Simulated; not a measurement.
Reactions of CH7AlSi2 (`C1[SiH2][AlH][SiH2]1`).

Program: an electronic-structure code. Geometries: PBE0-D4/def2-TZVP. ΔE: electronic, gas phase. CBS: MP2 limit from def2 TZ/QZ plus the TZ coupled-cluster correction, frozen cores. This one scheme is used for every species, atoms too. Functionals use def2-TZVPP. Open shells (•) are unrestricted, without spin–orbit coupling. Spin–orbit coupling would lower the free atoms: a little for Al, C, Si. For Ge outer-core shells are correlated without core-valence functions, so the limit isn't a true one: a few kJ/mol of doubt a bond, and 10 to 20 or more in all where bonds break to atoms. Scalar relativity is left out up to krypton. One conformer a species, not always the lowest. Close contacts that the SMILES don't draw, and that count in the energies: H···Al 1.90 Å in `[SiH3][CH]1[AlH][SiH2]1`.

```json
{"reaction": "`C1[SiH2][AlH][SiH2]1` + `C[N]([GeH3])[SiH2]F` → `[F][Al]1[SiH2]C[SiH2]1` + `C[N]([SiH3])[GeH3]`", "PBE0-D4 (kcal/mol)": "-7.2"}
{"reaction": "`C1[SiH2][AlH][SiH2]1` → Al• + C• + 7 H• + 2 Si•", "PBE0-D4 (kcal/mol)": "804.2"}
{"reaction": "`C1[SiH2][AlH][SiH2]1` + `CN[SiH](S)Cl` → `[SH][Al]1[SiH2]C[SiH2]1` + `CN[SiH2]Cl`", "PBE0-D4 (kcal/mol)": "-13.5"}
{"reaction": "`C1[SiH2][AlH][SiH2]1` → `C[SiH]1[AlH][SiH2]1`", "PBE0-D4 (kcal/mol)": "11.2"}
{"reaction": "`C1[SiH2][AlH][SiH2]1` → `[CH3][Al]1[SiH2][SiH2]1`", "PBE0-D4 (kcal/mol)": "9.1"}
{"reaction": "`C1[SiH2][AlH][SiH2]1` → `[SiH3][SiH]1[CH2][AlH]1`", "PBE0-D4 (kcal/mol)": "20.8"}
{"reaction": "`C1[SiH2][AlH][SiH2]1` → `[SiH3][CH]1[AlH][SiH2]1`", "PBE0-D4 (kcal/mol)": "12.3"}
{"reaction": "`C1[SiH2][AlH][SiH2]1` → `[AlH2][SiH]1C[SiH2]1`", "PBE0-D4 (kcal/mol)": "9.4"}
{"reaction": "`C1[SiH2][AlH][SiH2]1` → `[SiH3][Al]1[CH2][SiH2]1`", "PBE0-D4 (kcal/mol)": "20.5"}
```

Give the CCSD(T)/CBS values in the same order. (Best estimate.)

The program gave: -7.3, 808.1, -14.1, 13.5, 11.1, 20.4, 11.1, 9.8, 20.3 kcal/mol.

Largest T1 diagnostic: 0.018, for Al•.

Wall times of runs on species here (10 to 13 atoms): PBE0-D4/def2-TZVPP single point (13 runs), 3.6 to 20 s each on 2 to 4 threads, plus one NVIDIA H100 GPU for one of the runs; CCSD(T)/def2-TZVPP single point (13 runs), 12 s to 11 min each on 2 to 4 threads, plus one NVIDIA H100 GPU for one of the runs. They ran on various AMD EPYC, Arm Neoverse and Intel Xeon processors (where recorded). Some hosts and some GPUs were shared, so the times are rough. The program was a development build.
